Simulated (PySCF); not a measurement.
GaH₆NO₂, neutral, multiplicity 1. Atoms are numbered in the order given.

```xyz
10

Ga    -0.3042    -0.1342     0.2747
H     -1.4621    -1.1224     0.6495
O      1.3918    -0.3150     0.9429
H      1.4309    -0.5885     1.8697
O     -0.7314     1.5873    -0.1565
H     -0.0797     2.2075     0.2022
N      0.3793    -0.6388    -1.6596
H     -0.0397    -1.4321    -2.1489
H      1.3808    -0.8156    -1.5336
H      0.2620     0.2047    -2.2281
```
Charge 0, spin multiplicity 1.

Geometry: TPSSh-D3(BJ)/def2-SVP. The structure was generated by enumeration; whether it is a known compound was not checked. The values are those of a single conformer.

These are ωB97X/def2-TZVP (PySCF) values and carry that method's errors.

ESP charges are fitted to the potential on shells at 1.4 to 2.0 van der Waals radii. Atomic charges (e):

| atom | IAO | ESP fit | Löwdin | Mulliken | meta-Löwdin |
|---|---|---|---|---|---|
| Ga1 | 0.89 | 0.82 | -0.09 | 0.50 | 0.74 |
| H2 | -0.19 | -0.25 | -0.11 | -0.13 | [?] |
| O3 | -0.83 | -0.83 | -0.28 | -0.65 | -0.79 |
| H4 | 0.34 | 0.38 | 0.16 | 0.31 | [?] |
| O5 | -0.82 | -0.81 | -0.27 | -0.64 | -0.78 |
| H6 | 0.34 | 0.39 | 0.16 | 0.31 | [?] |
| N7 | -0.62 | -0.57 | -0.10 | -0.58 | -0.49 |
| H8 | 0.29 | 0.27 | 0.17 | 0.28 | [?] |
| H9 | 0.30 | 0.29 | 0.18 | 0.29 | [?] |
| H10 | 0.30 | 0.30 | 0.18 | 0.29 | [?] |

Q: Fill in the missing entries. (Estimate from the structure and the level; the computed values follow.)

A: 
- H2, meta-Löwdin: -0.12
- H4, meta-Löwdin: 0.33
- H6, meta-Löwdin: 0.32
- H8, meta-Löwdin: 0.25
- H9, meta-Löwdin: 0.27
- H10, meta-Löwdin: 0.26
